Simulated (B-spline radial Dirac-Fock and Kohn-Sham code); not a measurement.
# Compton profile of Am⁹⁰⁺

System: the Am⁹⁰⁺ ion, [He] 2s2 2p1.

These are calculated numbers from a radial B-spline solver; the model is the impulse approximation on Dirac-Fock densities. pz is in atomic units of momentum; subshell profiles are per electron, for a selection of subshells; open shells are spread over both j values by their weights.

| pz | J total | J 1s1/2 | J 2s1/2 | J 2p1/2 | J 2p3/2 |
| --- | --- | --- | --- | --- | --- |
| 0 | 0.07590 | 0.00702 | 0.0243 | 0.0116 | 0.0139 |
| 1.6 | 0.07558 | 0.00702 | 0.0242 | 0.0116 | 0.0139 |
| 2.3 | 0.07524 | 0.00701 | 0.0240 | 0.0116 | 0.0139 |
| 3.2 | 0.07463 | 0.00700 | 0.0237 | 0.0116 | 0.0139 |
| 4.6 | 0.07331 | 0.00698 | 0.0231 | 0.0116 | 0.0139 |
| 6.5 | 0.07086 | 0.00695 | 0.0219 | 0.0116 | 0.0139 |
| 9.2 | 0.06627 | 0.00688 | 0.0197 | 0.0116 | 0.0138 |
| 13 | 0.05835 | 0.00674 | 0.0161 | 0.0114 | 0.0134 |
| 18 | 0.04710 | 0.00649 | 0.0112 | 0.0108 | 0.0123 |
| 26 | 0.03160 | 0.00598 | 0.00514 | 0.00906 | 0.00952 |
| 37 | 0.01891 | 0.00514 | 0.00147 | 0.00612 | 0.00548 |
| 52 | 0.01159 | 0.00395 | 0.000635 | 0.00302 | 0.00212 |
| 74 | 0.006836 | 0.00250 | 0.000584 | 0.000998 | 0.000496 |

J(0) = 0.07590. The 2s1/2 subshell gives the largest part, 64 %.

Mean momentum ⟨p⟩ by subshell (a.u.): 1s1/2 119, 2s1/2 43.9, 2p1/2 56.4, 2p3/2 44.9.
